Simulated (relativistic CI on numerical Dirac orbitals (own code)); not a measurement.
# Slater and spin-orbit integrals, Cn⁷⁴⁺

Calculated at this level of theory: Dirac-Coulomb-Breit CI, orbitals from a KLI potential per configuration, QED by a radiative potential, unscaled Slater integrals (own radial code, finite nucleus).

Slater integrals F^k, G^k are unscaled and averaged over j, outside the closed core [Ar] 3d10; ζ comes from projecting the Hamiltonian with its Breit term on Σ l·s of the shell.

- 4s2 4p6 4d2: F^2(4d,4d) = 425880, F^4(4d,4d) = 290070, ζ(4d) = 522550 cm⁻¹; <r>(4d) = 0.2319, <r^2>(4d) = 0.06171 (bohr units).
- 4s2 4p6 4d 4f: ζ(4d) = 522150, F^2(4d,4f) = 432400, F^4(4d,4f) = 279110, G^1(4d,4f) = 403010, G^3(4d,4f) = 289290, G^5(4d,4f) = 216110, ζ(4f) = 118880 cm⁻¹; <r>(4d) = 0.232, <r^2>(4d) = 0.06178, <r>(4f) = 0.2108, <r^2>(4f) = 0.04995 (bohr units).
- 4s2 4p5 4d3: ζ(4p) = 4.9383e+06, F^2(4d,4d) = 425870, F^4(4d,4d) = 290060, F^2(4p,4d) = 424230, G^1(4p,4d) = 515400, G^3(4p,4d) = 330490, ζ(4d) = 521800 cm⁻¹; <r>(4p) = 0.2294, <r^2>(4p) = 0.0602, <r>(4d) = 0.2319, <r^2>(4d) = 0.06171 (bohr units).

Problem. Give the Racah parameters of the d shell in 4s2 4p6 4d2.

Solution. B = F²/49 − 5F⁴/441 = 5403 cm⁻¹ and C = 35F⁴/441 = 23022 cm⁻¹.

Averages of the first 10 configurations, taken without configuration mixing, which lowers the lowest level and can move excited configurations by several eV; other configurations of the list can lie among them:

```tsv
Configuration	Parity	States	Average energy above the lowest level (eV)
4s2 4p6 4d2	even	45	202.0
4s2 4p6 4d 4f	odd	140	659.3
4s2 4p5 4d3	odd	720	925.2
4s2 4p5 4d2 4f	even	3780	1378.3
4s 4p6 4d3	even	240	1778.0
4s 4p6 4d2 4f	odd	1260	2231.1
4s2 4p6 4f 5s	odd	28	2142.7
4s2 4p6 4d 5s	even	20	1686.6
4s2 4p6 4d 5p	odd	60	2072.0
4s2 4p6 4f2	even	91	1121.9
```

Run time: the calculation behind this took 1.5 s on one thread of Intel Xeon Platinum 8375C (Ice Lake). The host was shared with other jobs, which can slow a run.
